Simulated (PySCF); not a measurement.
## Radial density of Rf⁹⁰⁺ (rutherfordium, charge +90)

UHF, [Ne] 3s2 3p2, high-spin 3P determinant. All numbers are calculated (PySCF 2.14, the non-relativistic Hamiltonian (point nucleus), in an even-tempered Gaussian basis (16 s from 36 bohr⁻², ratio 2.5; 10 p from 47 bohr⁻², ratio 2.5; 4 d from 180 bohr⁻², ratio 2.7; 4 f from 260 bohr⁻², ratio 2.7)).

```tsv
r (bohr)	4πr²ρ (e/bohr)	4πr²(ρα − ρβ)
0.000221	0.4785	0.0000
0.000372	1.312	0.0000
0.000626	3.521	0.0001
0.00105	9.115	0.0004
0.00177	22.21	0.0026
0.00298	48.89	0.0171
0.00501	90.86	0.1071
0.00843	128.5	0.5901
0.0142	126.1	2.5041
0.0239	120.7	6.4963
0.0401	162.5	5.4138
0.0675	91.23	0.6965
0.113	43.99	18.8578
0.191	14.47	6.4207
0.321	0.1973	0.0643
```

A non-relativistic calculation at this Z misses sizeable relativistic shifts. Spin-orbit coupling is strong in this species (close to jj coupling), so the high-spin LS determinant is a model state, not a physical level.
